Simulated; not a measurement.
Reactions of CH2BF3O2Te (`OB(O)[Te]C(F)(F)F`).

Program: an electronic-structure code. Geometries: PBE0-D4/def2-TZVP. ΔE: electronic, gas phase. CCSD(T)/CBS is the MP2 limit (def2-TZVPP, def2-QZVPP) plus CCSD(T) − MP2 in def2-TZVPP, frozen cores. Elements past krypton have def2 core potentials. For Br, Te outer-core shells are correlated without core-valence functions, which leaves a few kJ/mol of doubt a bond. Scalar relativity is left out up to krypton. Each species was taken in one conformer, which may not be the lowest.

**Question.** Order these by ΔE at CCSD(T)/CBS, lowest first. (An estimate is asked.)
A. `OB(O)[Te]C(F)(F)F` + `COB(O)O` → `OB(O)OB(O)O` + `C[Te]C(F)(F)F`
B. `OB(O)[Te]C(F)(F)F` + `CC1=CCC=C1` → `OB(O)C1=CCC=C1` + `C[Te]C(F)(F)F`
C. `OB(O)[Te]C(F)(F)F` + `C[SiH2]Br` → `C[SiH2][Te]B(O)O` + `FC(F)(F)Br`
D. `OB(O)[Te]C(F)(F)F` + `OCF` → `FCOC(F)(F)F` + `OB(O)[TeH]`

**Answer.** A (-138.0 kJ/mol), D (-9.2 kJ/mol), B (+23.1 kJ/mol), C (+60.9 kJ/mol).

Largest T1 diagnostic: 0.013, for `OB(O)[Te]C(F)(F)F`.

Wall-clock times of runs on species here: PBE0-D4/def2-TZVP vibrational analysis (9 runs), 24 s to 3.9 min each. They ran on 2 to 4 threads of Arm Neoverse V1 or Arm Neoverse V2 (where recorded), plus one NVIDIA H100 GPU for one of the runs. Some shared hosts and GPUs; development build.
